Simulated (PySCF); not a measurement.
In(H)(Cl)2(MeCN) (C2H4Cl2InN), SMILES CC#N.[Cl][InH][Cl] (of its parts, which are bonded in the computed structure), neutral, multiplicity 1.

Coordinates come from a PBE-D3(BJ)/def2-SVP optimisation. The structure was generated by enumeration; whether it is a known compound was not checked. The def2 effective core potentials stand for the cores of In; spin–orbit coupling is left out.

These are PBE-D3(BJ)/def2-SVP (PySCF) values and carry that method's errors.

Frequencies are harmonic and unscaled.

```json
[
 {"mode": "1", "ν (cm⁻¹)": "7", "IR (km/mol)": "0.1", "moving atoms (share of kinetic energy)": "H 94 %"},
 {"mode": "2", "ν (cm⁻¹)": "17", "IR (km/mol)": "2.9", "moving atoms (share of kinetic energy)": "Cl 51 %, C 28 %, H 16 %"},
 {"mode": "3", "ν (cm⁻¹)": "31", "IR (km/mol)": "7.0", "moving atoms (share of kinetic energy)": "Cl 38 %, C 28 %, N 14 %, H 13 %"},
 {"mode": "4", "ν (cm⁻¹)": "94", "IR (km/mol)": "2.8", "moving atoms (share of kinetic energy)": "Cl 75 %, In 14 %"},
 {"mode": "5", "ν (cm⁻¹)": "122", "IR (km/mol)": "3.2", "moving atoms (share of kinetic energy)": "N 58 %, C 18 %, Cl 14 %"},
 {"mode": "6", "ν (cm⁻¹)": "127", "IR (km/mol)": "11.9", "moving atoms (share of kinetic energy)": "N 35 %, Cl 26 %, In 23 %, C 12 %"},
 {"mode": "7", "ν (cm⁻¹)": "177", "IR (km/mol)": "26.1", "moving atoms (share of kinetic energy)": "C 41 %, N 28 %, In 25 %"},
 {"mode": "8", "ν (cm⁻¹)": "336", "IR (km/mol)": "19.3", "moving atoms (share of kinetic energy)": "Cl 83 %, In 17 %"},
 {"mode": "9", "ν (cm⁻¹)": "347", "IR (km/mol)": "82.9", "moving atoms (share of kinetic energy)": "Cl 67 %, In 31 %"},
 {"mode": "10", "ν (cm⁻¹)": "380", "IR (km/mol)": "1.2", "moving atoms (share of kinetic energy)": "C 53 %, N 24 %, H 23 %"},
 {"mode": "11", "ν (cm⁻¹)": "382", "IR (km/mol)": "0.3", "moving atoms (share of kinetic energy)": "C 54 %, N 26 %, H 20 %"},
 {"mode": "12", "ν (cm⁻¹)": "434", "IR (km/mol)": "72.3", "moving atoms (share of kinetic energy)": "H 94 %"},
 {"mode": "13", "ν (cm⁻¹)": "461", "IR (km/mol)": "76.4", "moving atoms (share of kinetic energy)": "H 95 %"},
 {"mode": "14", "ν (cm⁻¹)": "960", "IR (km/mol)": "5.0", "moving atoms (share of kinetic energy)": "C 52 %, N 29 %, H 19 %"},
 {"mode": "15", "ν (cm⁻¹)": "992", "IR (km/mol)": "6.9", "moving atoms (share of kinetic energy)": "H 65 %, C 35 %"},
 {"mode": "16", "ν (cm⁻¹)": "995", "IR (km/mol)": "6.8", "moving atoms (share of kinetic energy)": "H 65 %, C 35 %"},
 {"mode": "17", "ν (cm⁻¹)": "1328", "IR (km/mol)": "4.0", "moving atoms (share of kinetic energy)": "H 76 %, C 24 %"},
 {"mode": "18", "ν (cm⁻¹)": "1379", "IR (km/mol)": "15.3", "moving atoms (share of kinetic energy)": "H 97 %"},
 {"mode": "19", "ν (cm⁻¹)": "1379", "IR (km/mol)": "15.3", "moving atoms (share of kinetic energy)": "H 97 %"},
 {"mode": "20", "ν (cm⁻¹)": "1783", "IR (km/mol)": "129.7", "moving atoms (share of kinetic energy)": "H 99 %"},
 {"mode": "21", "ν (cm⁻¹)": "2341", "IR (km/mol)": "76.8", "moving atoms (share of kinetic energy)": "C 62 %, N 38 %"},
 {"mode": "22", "ν (cm⁻¹)": "2988", "IR (km/mol)": "1.8", "moving atoms (share of kinetic energy)": "H 97 %"},
 {"mode": "23", "ν (cm⁻¹)": "3089", "IR (km/mol)": "4.7", "moving atoms (share of kinetic energy)": "H 90 %, C 10 %"},
 {"mode": "24", "ν (cm⁻¹)": "3090", "IR (km/mol)": "3.8", "moving atoms (share of kinetic energy)": "H 90 %, C 10 %"}
]
```
